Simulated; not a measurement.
Values are calculated unless marked as measured or tabulated.
All-electron atom: Cl III in [Ne] 3s2 3p3 (the NIST ground configuration). Level of theory: non-relativistic Kohn-Sham, SCAN, spin-unpolarised, spherical densities, point nucleus; meta-GGA in the generalised Kohn-Sham scheme (a radial shooting solver on a logarithmic mesh with Libxc functionals).

Radial electron density D(r) = 4 pi r^2 rho(r):

r (bohr),D(r) (e/bohr)
0.008059,2.001
0.009086,2.456
0.01033,3.042
0.01174,3.746
0.01323,4.527
0.01504,5.500
0.01696,6.552
0.01927,7.826
0.02191,9.249
0.0247,10.70
0.02807,12.34
0.03165,13.91
0.03597,15.54
0.04088,17.04
0.0461,18.22
0.05239,19.13
0.05907,19.57
0.06714,19.52
0.07631,18.93
0.08603,17.95
0.09778,16.60
0.1102,15.26
0.1253,14.04
0.1424,13.32
0.1606,13.29
0.1825,14.00
0.2074,15.36
0.2339,16.92
0.2658,18.45
0.2997,19.27
0.3406,19.14
0.3871,17.78
0.4365,15.50
0.4961,12.41
0.5593,9.380
0.6357,6.581
0.7225,4.629
0.8146,3.684
0.9259,3.457
1.044,3.657
1.186,3.910
1.348,3.903
1.52,3.555
1.728,2.883
1.948,2.124
2.214,1.355
2.517,0.7533
2.838,0.3806
3.225,0.1571
3.636,0.05854
4.133,0.01700
4.697,0.004005
5.296,0.0008360
6.019,0.0001220

D(r) has 3 maxima, at r = 0.0625, 0.314, 1.26 bohr, and minima at 0.152, 0.911 bohr, inside which lie 2.17, 10.38 electrons.

The calculation behind this took 0.08 s on one thread (processor not recorded).
